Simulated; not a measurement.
C₂H₆Ga (SMILES [CH3][Ga+][CH3]), charge +1, singlet, geometry from GFN2-xTB (such geometries of metal compounds can be far from the true shape), with bond 7-6 at 1.5 times its length.

Here is a job for the program.
Input:
```yaml
crystal:
  periodic: [false, false, false]
  atoms:
    - {symbol: Ga, position_ang: [0.00343485, 0.00337051, 0.00482448]}
    - {symbol: C, position_ang: [1.58503283, 0.21715874, -1.29447404]}
    - {symbol: H, position_ang: [2.25215008, -0.64381302, -1.17960578]}
    - {symbol: H, position_ang: [2.11754032, 1.14411141, -1.05677161]}
    - {symbol: H, position_ang: [1.19097950, 0.25742562, -2.31550438]}
    - {symbol: C, position_ang: [-1.59522274, -0.22715778, 1.28016163]}
    - {symbol: H, position_ang: [-2.36754486, -1.62542244, 0.89671682]}
    - {symbol: H, position_ang: [-2.27066760, 0.62564235, 1.15359667]}
    - {symbol: H, position_ang: [-1.22523915, -0.26852386, 2.31006886]}
basis:
  gaussian:
    orbitals: 6-31G
hamiltonian:
  xc: hf
total_charge: 1
scf: {lower_state_search: standard}
magnetization: {spin_polarized: true}
```

Task: Give the number of basis functions at the level HF/6-31G.

Result: 59

Task: Estimate the total energy that HF/6-31G returns for this input.

Result: -2001.7993 Eh
